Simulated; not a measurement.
Species: Sr+. Configuration: [Kr] 5s1 (the NIST ground configuration).

All-electron calculation, scalar-relativistic Kohn-Sham, LDA (Slater exchange, Perdew-Wang correlation), spin-polarised, spherical densities, finite nucleus; open shells are filled with parallel spins first (spin-orbit coupling, left out, can overturn this in heavy ions); Fermi nuclear charge, rms radius 4.224 fm. Program: a radial shooting solver on a logarithmic mesh with Libxc functionals.

Energy parts (eV):
part                       energy
total                  -86411.627
kinetic                 88583.908
electron-nucleus      -207975.566
Hartree                 35729.725
exchange-correlation    -2749.694

Orbitals (lengths in bohr, moments of r in powers of bohr; <r^-3> diverges for s and p1/2; r(90%) holds 90 % of the orbital's charge):
orbital,occ.,eigenvalue (eV),<1/r>,<r^-3>,<r>,r(90%)
1s up,1,-15919.01,38.95,-,0.03921,0.0702
1s down,1,-15918.99,38.95,-,0.03921,0.0702
2s up,1,-2161.570,8.691,-,0.1727,0.267
2s down,1,-2161.557,8.691,-,0.1727,0.267
2p up,3,-1923.092,8.492,1800,0.1505,0.245
2p down,3,-1923.081,8.492,1800,0.1505,0.245
3s up,1,-339.1500,2.913,-,0.4931,0.732
3s down,1,-339.1295,2.913,-,0.4931,0.732
3p up,3,-262.1996,2.761,279.1,0.4992,0.759
3p down,3,-262.1779,2.761,279.1,0.4992,0.759
3d up,5,-134.6852,2.507,35.28,0.4986,0.809
3d down,5,-134.6617,2.508,35.28,0.4986,0.809
4s up,1,-47.3272,0.9950,-,1.355,1.99
4s down,1,-47.2496,0.9959,-,1.353,1.99
4p up,3,-29.2432,0.8514,31.64,1.565,2.35
4p down,3,-29.1200,0.8544,31.86,1.558,2.34
5s up,1,-8.8682,0.3340,-,3.825,5.55
5s down,0,-8.0856,0.3322,-,3.866,5.66
4d up,0,-7.1780,0.4735,1.286,2.813,4.57
4d down,0,-6.6689,0.4879,1.390,2.743,4.48
5p up,0,-5.7873,0.2700,3.315,4.715,6.85
5p down,0,-5.1122,0.2588,2.965,4.913,7.21
6s up,0,-2.7597,0.1568,-,8.383,12.0
6s down,0,-2.6016,0.1505,-,8.726,12.5
4f up,0,-1.1694,0.1137,0.002851,10.53,16.5
4f down,0,-1.0599,0.09672,0.001723,12.25,18.9

The highest occupied level is 5s up at -8.868 eV. The density falls to 0.001 e/bohr^3 at r = 4.46 bohr.

The calculation behind this needed 4.8 s of wall time on one thread (processor not recorded).
